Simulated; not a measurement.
The numbers below are computed, except where a source is named.
Rf IX, configuration [Rn] 5f10.

Level of theory: Dirac Kohn-Sham, PBE, spin-unpolarised, spherical densities, finite nucleus; open shells fill j = l - 1/2 first; Fermi nuclear charge, rms radius 5.95 fm (estimated from 0.836 A^(1/3) + 0.57 fm) (a radial shooting solver on a logarithmic mesh with Libxc functionals).

Energy parts (eV):
part                       energy
total                 -1052981.95
kinetic                1397100.34
electron-nucleus      -2806192.07
Hartree                 372451.91
exchange-correlation    -16342.14

Orbitals (lengths in bohr, moments of r in powers of bohr; r(max) is where P^2 peaks; r(90%) holds 90 % of the orbital's charge):
| orbital | occ. | eigenvalue (eV) | r(max) | <r^4> | <r^2> | r(90%) | small-component weight |
|---|---|---|---|---|---|---|---|
| 1s1/2 | 2 | -157249.3 | 0.006357 | 9.894e-08 | 0.0001814 | 0.0212 | 1.71e-01 |
| 2s1/2 | 2 | -30954.75 | 0.03978 | 0.00001250 | 0.002613 | 0.0741 | 4.13e-02 |
| 2p1/2 | 2 | -30045.01 | 0.02712 | 6.794e-06 | 0.001736 | 0.0632 | 4.17e-02 |
| 2p3/2 | 4 | -22853.90 | 0.03777 | 0.00001646 | 0.002888 | 0.0792 | 3.32e-02 |
| 3s1/2 | 2 | -8205.446 | 0.1133 | 0.0004451 | 0.01705 | 0.180 | 1.44e-02 |
| 3p1/2 | 2 | -7773.795 | 0.1039 | 0.0003664 | 0.01506 | 0.172 | 1.44e-02 |
| 3p3/2 | 4 | -6064.868 | 0.1247 | 0.0006947 | 0.02105 | 0.202 | 1.19e-02 |
| 3d3/2 | 4 | -5387.814 | 0.09488 | 0.0004255 | 0.01555 | 0.179 | 1.18e-02 |
| 3d5/2 | 6 | -5070.399 | 0.1002 | 0.0005051 | 0.01710 | 0.187 | 1.12e-02 |
| 4s1/2 | 2 | -2330.193 | 0.2510 | 0.008533 | 0.07724 | 0.374 | 5.49e-03 |
| 4p1/2 | 2 | -2125.366 | 0.2457 | 0.008384 | 0.07569 | 0.374 | 5.40e-03 |
| 4p3/2 | 4 | -1653.088 | 0.2845 | 0.01467 | 0.1006 | 0.429 | 4.42e-03 |
| 4d3/2 | 4 | -1331.577 | 0.2707 | 0.01436 | 0.09704 | 0.429 | 4.20e-03 |
| 4d5/2 | 6 | -1249.838 | 0.2812 | 0.01656 | 0.1044 | 0.444 | 3.98e-03 |
| 4f5/2 | 6 | -826.5337 | 0.2328 | 0.01463 | 0.09242 | 0.432 | 3.64e-03 |
| 4f7/2 | 8 | -803.2898 | 0.2373 | 0.01565 | 0.09577 | 0.439 | 3.55e-03 |
| 5s1/2 | 2 | -649.2704 | 0.5061 | 0.1321 | 0.3082 | 0.739 | 1.97e-03 |
| 5p1/2 | 2 | -561.9841 | 0.5141 | 0.1488 | 0.3246 | 0.763 | 1.87e-03 |
| 5p3/2 | 4 | -434.2996 | 0.5891 | 0.2599 | 0.4291 | 0.876 | 1.50e-03 |
| 5d3/2 | 4 | -306.1135 | 0.6169 | 0.3686 | 0.5006 | 0.960 | 1.27e-03 |
| 5d5/2 | 6 | -287.0988 | 0.6394 | 0.4286 | 0.5396 | 0.997 | 1.20e-03 |
| 5f5/2 | 6 | -140.1680 | 0.7164 | 1.125 | 0.8223 | 1.27 | 7.99e-04 |
| 5f7/2 | 4 | -136.6131 | 0.7296 | 1.219 | 0.8558 | 1.30 | 7.70e-04 |
| 6s1/2 | 2 | -191.4155 | 1.022 | 2.345 | 1.302 | 1.52 | 5.68e-04 |
| 6p1/2 | 2 | -161.4745 | 1.082 | 3.132 | 1.495 | 1.63 | 4.96e-04 |
| 6p3/2 | 4 | -134.4432 | 1.251 | 5.509 | 1.990 | 1.88 | 3.81e-04 |
| 6d3/2 | 0 | -96.2120 | 1.458 | 11.24 | 2.816 | 2.26 | 2.72e-04 |
| 6d5/2 | 0 | -93.0044 | 1.511 | 12.77 | 3.008 | 2.33 | 2.57e-04 |
| 7s1/2 | 0 | -83.9092 | 2.059 | 32.36 | 4.922 | 2.91 | 1.84e-04 |

The highest occupied level is 6p3/2 at -134.44 eV. For comparison, the ionisation energy in NIST's Atomic Spectra Database is 146 eV (theoretical). In exact Kohn-Sham theory the highest level is minus the ionisation energy, but local and semilocal functionals leave it too shallow, through self-interaction and a potential that decays too fast; potentials with the right tail come closer. Summed over all electrons, <r^2> = 33.51 bohr^2, which gives a Langevin (diamagnetic) susceptibility term of -26.5 x 10^-6 cm^3/mol.

Beside tabulated values, note that spin-unpolarised runs miss the spin-polarisation part of the exchange energy of open shells.

The run behind this took 0.21 s of wall time on one thread (processor not recorded).
